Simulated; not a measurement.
Basis-set extrapolation for C2H3AlF2 (`C=[CH][Al]([F])[F]`) (PBE0-D4/def2-TZVP geometry, frozen core). Multiplicity 1, RHF reference.

```
                      def2-TZVPP   def2-QZVPP
                 HF  -518.553415  -518.574294
    MP2 correlation    -0.892930    -0.968760
CCSD(T) correlation    -0.944706      not run
```

Energies in hartree. Use E(X) = E(∞) + A·exp(−7.88·√X) for Hartree–Fock and E(X) = E(∞) + B·X^(−2.97) for correlation, with X = 3 and 4, and add CCSD(T) minus MP2 of the smaller set to the MP2 limit.

Problem. What is the CCSD(T) energy at the basis-set limit?

Solution. HF limit: -518.574294 + (-0.020879) × 0.13774 = -518.57717. MP2 limit: -0.968760 + (-0.075830) × 0.74074 = -1.02493. Higher-order term: -0.944706 − (-0.892930) = -0.05178. Total: -519.65388 hartree, 408.9 kJ/mol below CCSD(T)/def2-TZVPP.

Wall times of runs on this molecule (8 atoms): PBE0-D4/def2-TZVPP single point, 3 s; PBE0-D4/def2-TZVP vibrational analysis, 1.9 min. They ran on 2 threads (processor not recorded). The program was a development build.
